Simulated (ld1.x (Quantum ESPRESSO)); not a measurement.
Sm (Z = 62): RRKJ pseudisation with LDA (PZ), scalar-relativistic reference atom.

The input file (ld1.x (Quantum ESPRESSO) 7.5):

```
&input
   title='Sm', zed=62., rel=1, dft='PZ', iswitch=3,
   config='[Xe] 4f6 5d1 6s1 6p0',
   nld=4, rlderiv=2.25, eminld=-11.0, emaxld=5.0, deld=0.04
 /
 &inputp
   pseudotype=2, tm=.false., rho0=0.01, lloc=2,
   nlcc=.true., new_core_ps=.true., rcore=0.55,
   file_pseudopw='Sm.UPF', file_wfcaegen='ae.wfc', file_wfcncgen='nc.wfc', file_beta='beta', file_chi='chi'
 /
4
5S  1  0   2.00   0.00  2.05  2.05  0.0
5P  2  1   6.00   0.00  1.55  1.55  0.0
4F  4  3   6.00   0.00  1.40  1.40  0.0
4D  3  2  10.00   0.00  0.95  0.95  0.0
 &test
   configts(1)='4d10 4f6 5s2 5p6 5d1 6s1 6p0'
 /
```

Command:

```bash
ld1.x < Sm.in > Sm.out
```

Resulting log (shortened: banner, matrices, multipoles, cross overlaps and the repeated all-electron block are left out):

```
[... start of the log left out ...]
     s(4P/4P) =  1.000000  <r> =   0.6135  <r2> =    0.4283  r(max) =   0.5615
     s(3D/3D) =  1.000000  <r> =   0.2311  <r2> =    0.0628  r(max) =   0.1869
     s(5S/5S) =  1.000000  <r> =   1.4104  <r2> =    2.2424  r(max) =   1.2654
     s(5P/5P) =  1.000000  <r> =   1.6705  <r2> =    3.1846  r(max) =   1.4339
     s(4D/4D) =  1.000000  <r> =   0.6708  <r2> =    0.5226  r(max) =   0.5903
     s(4F/4F) =  1.000002  <r> =   1.0313  <r2> =    1.5407  r(max) =   0.6129
     s(5D/5D) =  1.000000  <r> =   3.6504  <r2> =   17.1535  r(max) =   2.2770
     s(6S/6S) =  1.000000  <r> =   4.4042  <r2> =   22.1423  r(max) =   3.6615
     s(6P/6P) =  1.000000  <r> =   6.3431  <r2> =   46.4457  r(max) =   5.1959

     ------------------------ End of All-electron run ------------------------

     --------------------- Generating NC pseudopotential ---------------------

      Generating local pot.: lloc=2, matching radius rcloc =   0.9500

      Computing core charge for nlcc:

       r > 0.55 : true rho core
      Core charge pseudized with two Bessel functions
      Integrated core pseudo-charge :  13.60

      Wfc   5S  rcut= 2.060  Estimated cut-off energy=       12.64 Ry
      Using 4 Bessel functions for this wfc, rho(0) = 0.010
      This function has    0 nodes for 0 < r <    2.060

      Wfc   5P  rcut= 1.565  Estimated cut-off energy=       71.60 Ry
     l=   1 Node at 0.37171257
      This function has    1 nodes for 0 < r <    1.565

 %%%%%%%%%%%%%%%%%%%%%%%%%%%%%%%%%%%%%%%%%%%%%%%%%%%%%%%%%%%%%%%%%%%%%%%%%%%%%%
     Error in routine compute_phi (1):
     phi has nodes before r_c
 %%%%%%%%%%%%%%%%%%%%%%%%%%%%%%%%%%%%%%%%%%%%%%%%%%%%%%%%%%%%%%%%%%%%%%%%%%%%%%

     stopping ...
```

The run stopped because the RRKJ expansion in Bessel functions gave a pseudo-wave with a node inside its radius.

The run took about 0.14 s on one core of a shared server CPU.
